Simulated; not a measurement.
Effect of the nuclear size on neutral livermorium, [Rn] 5f14 6d10 7s2 7p4. Calculated with a radial shooting solver on a logarithmic mesh with Libxc functionals: Dirac Kohn-Sham, PBE, spin-unpolarised, spherical densities, finite nucleus; open shells are shared between the two j in proportion to 2j + 1; Fermi nuclear charge, rms radius 6.12 fm. The rms radius is varied about that value; shifts are against it.

rms radius (fm) = 4.996: total energy shift (eV) -1420; density at nucleus (e/bohr^3) 6.22e+07; 1s1/2 shift (meV) -493000; 2s1/2 shift (meV) -111000; 6s1/2 shift (meV) -615; 6p1/2 shift (meV) -105; 7s1/2 shift (meV) -95.6; 7p1/2 shift (meV) -9.40; 7p3/2 shift (meV) 4.26
rms radius (fm) = 5.7859: total energy shift (eV) -424; density at nucleus (e/bohr^3) 5.353e+07; 1s1/2 shift (meV) -147000; 2s1/2 shift (meV) -33100; 6s1/2 shift (meV) -183; 6p1/2 shift (meV) -31.6; 7s1/2 shift (meV) -28.5; 7p1/2 shift (meV) -2.82; 7p3/2 shift (meV) 1.28
rms radius (fm) = 6.1226: total energy shift (eV) 0; density at nucleus (e/bohr^3) 5.052e+07; 1s1/2 shift (meV) 0.000; 2s1/2 shift (meV) 0.000; 6s1/2 shift (meV) 0.000; 6p1/2 shift (meV) 0.000; 7s1/2 shift (meV) 0.000; 7p1/2 shift (meV) 0.000; 7p3/2 shift (meV) 0.000
rms radius (fm) = 6.6063: total energy shift (eV) 609; density at nucleus (e/bohr^3) 4.674e+07; 1s1/2 shift (meV) 212000; 2s1/2 shift (meV) 47400; 6s1/2 shift (meV) 262; 6p1/2 shift (meV) 45.5; 7s1/2 shift (meV) 40.7; 7p1/2 shift (meV) 4.06; 7p3/2 shift (meV) -1.84
rms radius (fm) = 6.9492: total energy shift (eV) 1040; density at nucleus (e/bohr^3) 4.437e+07; 1s1/2 shift (meV) 361000; 2s1/2 shift (meV) 80900; 6s1/2 shift (meV) 448; 6p1/2 shift (meV) 77.8; 7s1/2 shift (meV) 69.5; 7p1/2 shift (meV) 6.95; 7p3/2 shift (meV) -3.14

Slopes of the eigenvalues against <r^2> in GHz/fm^2, as finite differences over the two radii next to the reference (eigenvalue slopes, not the field-shift constants of lines): 1s1/2 8540000, 2s1/2 1910000, 6s1/2 10600, 6p1/2 1830, 7s1/2 1650, 7p1/2 164, 7p3/2 -74.0.

Time and hardware: 5 timed runs behind this needed 0.22 s of wall time each, on one thread (processor not recorded).
